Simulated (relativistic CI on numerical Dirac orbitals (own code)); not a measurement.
## Radial parameters of Cn LXXXVI

Calculated at this level of theory: Dirac-Coulomb-Breit CI, separate exchange-only KLI orbitals for each configuration, QED by a radiative potential, unscaled Slater integrals (own radial code, finite nucleus).

Slater integrals F^k, G^k are unscaled and averaged over j, outside the closed core [Ne]; ζ comes from projecting the Hamiltonian with its Breit term on Σ l·s of the shell.

- 3s²3p⁶3d⁹: ζ(3d) = 1.5347e+06 cm⁻¹; <r>(3d) = 0.1039, <r^2>(3d) = 0.01254 (bohr units).
- 3s²3p⁵3d¹⁰: ζ(3p) = 1.4779e+07 cm⁻¹; <r>(3p) = 0.1109, <r^2>(3p) = 0.01451 (bohr units).
- 3s²3p⁶3d⁸4s: F^2(3d,3d) = 981320, F^4(3d,3d) = 632940, ζ(3d) = 1.5477e+06, G^2(3d,4s) = 125170 cm⁻¹; <r>(3d) = 0.1036, <r^2>(3d) = 0.01246, <r>(4s) = 0.206, <r^2>(4s) = 0.04811 (bohr units).

Problem. Give the Racah parameters of the d shell in 3s²3p⁶3d⁸4s.

Solution. B = F²/49 − 5F⁴/441 = 12851 cm⁻¹ and C = 35F⁴/441 = 50233 cm⁻¹.

Averages of the first 10 configurations, taken without configuration mixing, which lowers the lowest level and can move excited configurations by several eV; other configurations of the list can lie among them:

| Configuration | Parity | States | Average energy above the lowest level (eV) |
| --- | --- | --- | --- |
| 3s²3p⁶3d⁹ | even | 10 | 191.7 |
| 3s²3p⁵3d¹⁰ | odd | 6 | 2072.2 |
| 3s3p⁶3d¹⁰ | even | 2 | 4375.1 |
| 3s²3p⁶3d⁸4s | even | 90 | 4408.5 |
| 3s²3p⁶3d⁸4p | odd | 270 | 5281.7 |
| 3s²3p⁶3d⁸4d | even | 450 | 5999.4 |
| 3s²3p⁴3d¹⁰4s | even | 30 | 8157.4 |
| 3s²3p⁵3d⁹4s | odd | 120 | 6276.0 |
| 3s²3p⁶3d⁸4f | odd | 630 | 6374.4 |
| 3s²3p⁶3d⁷4s² | even | 120 | 8683.0 |

Time and hardware: the calculation behind this took 1 s of wall time on one thread (processor not recorded).
